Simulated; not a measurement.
`C=C[SiH](N)Cl` + H₂O → `C=C[SiH](O)Cl` + NH₃  (formal hydrolysis of the Si–N bond)

Computed with an electronic-structure code on PBE0-D4/def2-TZVP structures; ΔE is electronic, products minus reactants. CBS: MP2 limit from def2 TZ/QZ plus the TZ coupled-cluster correction, frozen cores. This one scheme is used for every species. Functionals use def2-TZVPP. Each species was taken in one conformer, which may not be the lowest.

```tsv
level	ΔE (eV)
CAM-B3LYP-D4	-0.42
PBE	-0.40
r2SCAN	-0.44
MP2/def2-SVP	-0.38
```

(1) What does CCSD(T)/CBS give? (Best estimate.)

(2) What do rigid-rotor, harmonic-oscillator terms from PBE0-D4/def2-TZVP frequencies (298.15 K, 1 bar) make of the CCSD(T)/CBS value? (Best estimate.)

Largest T1 diagnostic among the species: 0.011.

Results:

(1) Computed: -0.38 eV. The listed levels differ from it by -0.04, -0.02, -0.06, 0.00 eV.

(2) Computed: ΔZPE = +0.02 eV, ΔH = -0.36 eV, ΔS = 2 J/(mol·K), ΔG = -0.37 eV.

Leaving LDA and LC-ωPBE aside and taking each functional with its dispersion term where it has one, the values, not all of them listed here, spread over 0.10 eV, from B97M-V to revPBE-D4. LDA lies +0.04 eV from PBE without D4. The D4 term adds +0.04 eV with B3LYP and +0.02 eV with PBE0; it sums over pairs of atoms, weighted by their polarisabilities, and B3LYP, whose exchange is more repulsive, gets the larger term. In def2-TZVPP, CCSD(T) changes the Hartree–Fock value by +0.08 eV (the triples alone add +0.01 eV) and MP2 changes it by +0.10 eV.

B3LYP here is the variant with VWN-RPA as its local correlation; programs differ in this.

CCSD(T)/CBS has its own doubt, a few kJ/mol and more with outer-core shells, so smaller differences from it don't rank the levels.

Wall-clock times of runs on species here (3 to 11 atoms): LC-wPBE/def2-TZVPP single point, 0.75 s on 2 threads; PBE-D4/def2-TZVPP single point (4 runs), 0.25 to 3.1 s each on 2 to 4 threads; B97M-V/def2-TZVPP single point (4 runs), 0.55 to 8 s each on 2 to 4 threads; PBE0-D4/def2-TZVP vibrational analysis (4 runs), 0.8 s to 2.9 min each on 2 to 4 threads. The processor was AMD EPYC 7R13 (where recorded). Some hosts were shared, and the program was a development build.
